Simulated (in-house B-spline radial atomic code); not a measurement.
Inner levels of einsteinium as electrons are removed. A shift is the extra binding of the orbital against the neutral atom ([Rn] 5f11 7s2). The density at the nucleus is averaged over the nuclear charge. Computed with a B-spline radial code for spherical atoms: Dirac-Hartree-Fock, average of the configuration, finite nuclei.

```csv
ion,configuration,shift of 1s1/2 (eV),radius of 1s1/2 (bohr),Σ<r²> (bohr²),change of density at nucleus (bohr⁻³)
Es90+,[He] 2s2 2p5,10596.7,0.012181,0.01988,-492592
Es91+,[He] 2s2 2p4,?,?,?,?
Es92+,[He] 2s2 2p3,?,?,?,?
Es93+,[He] 2s2 2p2,12756.8,0.01216,0.011473,-542653
Es94+,[He] 2s2 2p1,13488.6,0.012153,0.0087834,-560313
Es95+,[He] 2s2,14226.4,0.012145,0.0061486,-578477
Es96+,[He] 2s1,14928.7,0.012144,0.0032628,-1.30793e+06
Es97+,1s2,15635.5,0.012138,0.00041802,-2.04881e+06
Es98+,1s1,17804.1,0.012075,0.00020678,-5.80885e+06
```

Problem. Fill in the row of Es91+.

Solution. shift of 1s1/2 (eV): 11310.8; radius of 1s1/2 (bohr): 0.012174; Σ<r²> (bohr²): 0.01702; change of density at nucleus (bohr⁻³): -508805.

Problem. Fill in the row of Es92+.

Solution. shift of 1s1/2 (eV): 12030.9; radius of 1s1/2 (bohr): 0.012167; Σ<r²> (bohr²): 0.014218; change of density at nucleus (bohr⁻³): -525488.

Run times: 10 timed runs behind this needed 0.11 to 2.6 s of wall time each (median 0.4 s), on one thread (processor not recorded).
